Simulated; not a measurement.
Consider the formal exchange of groups at the Si–Cl bond: `[CH3][SnH2][SiH2]Cl` + `[Cl][InH2]` → `[CH3][SnH2][SiH2][InH][Cl]` + HCl.

Gas-phase electronic energies from the program, PBE0-D4/def2-TZVP geometries. CBS: MP2 limit from def2 TZ/QZ plus the TZ coupled-cluster correction, frozen cores. This one scheme is used for every species. DFT in def2-TZVPP. B3LYP here is the variant with VWN-RPA as its local correlation; programs differ in this. def2 core potentials past Kr. For In, Sn outer-core shells are correlated without core-valence functions, which leaves a few kJ/mol of doubt a bond. Each species was taken in one conformer, which may not be the lowest.

```json
{"level": "PBE-D4", "ΔE (kcal/mol)": "6.4", "difference from CCSD(T)/CBS": "-1.3"}
{"level": "r2SCAN-D4", "ΔE (kcal/mol)": "9.0", "difference from CCSD(T)/CBS": "1.3"}
{"level": "B3LYP-D4", "ΔE (kcal/mol)": "8.7", "difference from CCSD(T)/CBS": "1.0"}
{"level": "ωB97X-V", "ΔE (kcal/mol)": "10.3", "difference from CCSD(T)/CBS": "2.6"}
{"level": "ωB97M-V", "ΔE (kcal/mol)": "10.3", "difference from CCSD(T)/CBS": "2.6"}
{"level": "B2PLYP", "ΔE (kcal/mol)": "9.8", "difference from CCSD(T)/CBS": "2.1"}
{"level": "PBE", "ΔE (kcal/mol)": "7.5", "difference from CCSD(T)/CBS": "-0.2"}
{"level": "r2SCAN", "ΔE (kcal/mol)": "9.4", "difference from CCSD(T)/CBS": "1.7"}
{"level": "B3LYP", "ΔE (kcal/mol)": "10.5", "difference from CCSD(T)/CBS": "2.8"}
{"level": "MP2/def2-TZVPP", "ΔE (kcal/mol)": "7.9", "difference from CCSD(T)/CBS": "0.2"}
{"level": "SCS-MP2/def2-TZVPP", "ΔE (kcal/mol)": "9.3", "difference from CCSD(T)/CBS": "1.6"}
{"level": "CCSD(T)/def2-TZVPP", "ΔE (kcal/mol)": "7.7", "difference from CCSD(T)/CBS": "0.0"}
{"level": "HF/def2-QZVPP", "ΔE (kcal/mol)": "15.3", "difference from CCSD(T)/CBS": "7.6"}
{"level": "SCS-MP2/def2-QZVPP", "ΔE (kcal/mol)": "9.5", "difference from CCSD(T)/CBS": "1.8"}
{"level": "HF/CBS(def2)", "ΔE (kcal/mol)": "15.4", "difference from CCSD(T)/CBS": "7.7"}
{"level": "CCSD/CBS(def2)", "ΔE (kcal/mol)": "8.6", "difference from CCSD(T)/CBS": "0.9"}
{"level": "CCSD(T)/CBS", "ΔE (kcal/mol)": "7.7", "difference from CCSD(T)/CBS": "0"}
```

Largest T1 diagnostic among the species: 0.014.

From PBE to PBE0 (25 % exact exchange), in def2-TZVPP and without D4, ΔE moves by +1.1 kcal/mol. The D4 term adds −1.8 kcal/mol with B3LYP and −1.1 kcal/mol with PBE0; it sums over pairs of atoms, weighted by their polarisabilities, and B3LYP, whose exchange is more repulsive, gets the larger term. In def2-TZVPP, CCSD(T) changes the Hartree–Fock value by −7.4 kcal/mol (the triples alone add −0.9 kcal/mol) and MP2 changes it by −7.2 kcal/mol.

CCSD(T)/CBS has its own doubt, a few kJ/mol and more with outer-core shells, so smaller differences from it don't rank the levels.

Wall-clock times of runs on species here (2 to 13 atoms): PBE0-D4/def2-TZVPP single point (4 runs), 0.2 to 3.8 s each on 2 to 4 threads, plus one NVIDIA H100 GPU for one of the runs; B97M-V/def2-TZVPP single point (3 runs), 0.7 to 3.9 s each on 2 to 4 threads, plus one NVIDIA H100 GPU for one of the runs; r2SCAN-D4/def2-TZVPP single point (4 runs), 0.6 to 5.5 s each on 2 to 4 threads, plus one NVIDIA H100 GPU for one of the runs; CCSD(T)/def2-QZVPP single point (2 runs), 0.95 to 9 s each on 2 to 4 threads; CCSD(T)/def2-TZVPP single point (4 runs), 0.25 s to 3.6 min each on 2 to 4 threads, plus one NVIDIA H100 GPU for one of the runs; PBE0-D4/def2-TZVP relaxation (4 runs), 0.65 s to 3.6 min each on 2 to 4 threads, plus one NVIDIA H100 GPU for one of the runs. They ran on AMD EPYC 7R13 or Arm Neoverse V1 (where recorded). Some hosts and some GPUs were shared, so the times are rough. The program was a development build.
